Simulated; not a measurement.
Consider the ligand exchange at the Si–C bond: `NCC[SiH2]F` + `N[SiH](O)F` → `O[SiH](F)N[SiH2]F` + `CCN`.

Gas-phase electronic energies from the program, PBE0-D4/def2-TZVP geometries. CCSD(T)/CBS is the MP2 limit (def2-TZVPP, def2-QZVPP) plus CCSD(T) − MP2 in def2-TZVPP, frozen cores. This one scheme is used for every species. DFT in def2-TZVPP. B3LYP here is the variant with VWN-RPA as its local correlation; programs differ in this. Each species was taken in one conformer, which may not be the lowest.

Problem. Is it downhill or uphill in electronic energy at CCSD(T)/CBS, and by how much? (Best estimate.)

Solution. Computed: Downhill: ΔE = -76.6 kJ/mol.

Problem. What do these levels give: r2SCAN-D4, PBE, B3LYP, r2SCANh, HF/def2-SVP, CCSD/def2-SVP? (Best estimate.)

Solution. The calculation gave: r2SCAN-D4 -75.1, PBE -68.9, B3LYP -76.2, r2SCANh -75.4, HF/def2-SVP -82.2, CCSD/def2-SVP -78.5 kJ/mol.

Largest T1 diagnostic among the species: 0.012.

From BLYP to BHLYP (50 % exact exchange), in def2-TZVPP and without D4, ΔE moves by −5.3 kJ/mol. Leaving LDA and LC-ωPBE aside and taking each functional with its dispersion term where it has one, the values, not all of them listed here, spread over 12.2 kJ/mol, from BHLYP-D4 to revPBE-D4. In def2-TZVPP, CCSD(T) changes the Hartree–Fock value by +7.7 kJ/mol (the triples alone add +0.6 kJ/mol) and MP2 changes it by +7.3 kJ/mol.

Wall times of runs on species here (8 to 13 atoms): PBE-D4/def2-TZVPP single point (4 runs), 1.2 to 3 s each on 2 to 4 threads, plus one NVIDIA H100 GPU for one of the runs; PBE0-D4/def2-TZVP vibrational analysis (3 runs), 47 s to 2.9 min each on 2 to 4 threads. They ran on AMD EPYC 7R13 or Arm Neoverse V2 (where recorded). Some hosts and some GPUs were shared with other jobs. The program was a development build.
